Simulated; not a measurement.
Calculated with an electronic-structure code (gas phase, PBE0-D4/def2-TZVP geometries, no zero-point term in ΔE). CBS: MP2 limit from def2 TZ/QZ plus the TZ coupled-cluster correction, frozen cores. This one scheme is used for every species. DFT in def2-TZVPP. Each species was taken in one conformer, which may not be the lowest.

Consider the substitution at a C–Si bond: `C=C[SiH2]N` + `NCF` → `C=CNCF` + `N[SiH3]`.

```json
{"level": "ωB97M-V", "ΔE (kJ/mol)": "42.9"}
{"level": "B2PLYP", "ΔE (kJ/mol)": "41.1"}
```

(1) What does CCSD(T)/CBS give? (An estimate is asked.)

Largest T1 diagnostic among the species: 0.012.

## Answers

(1) The program gave: +46.4 kJ/mol. The listed levels differ from it by -3.5, -5.3 kJ/mol.

CCSD(T)/CBS has its own doubt, a few kJ/mol and more with outer-core shells, so smaller differences from it don't rank the levels.

Wall times of runs on species here: CCSD(T)/def2-TZVPP single point (4 runs), 3.6 s to 3.6 min each. They ran on 2 to 4 threads of Arm Neoverse V2 (where recorded). Some shared hosts; development build.
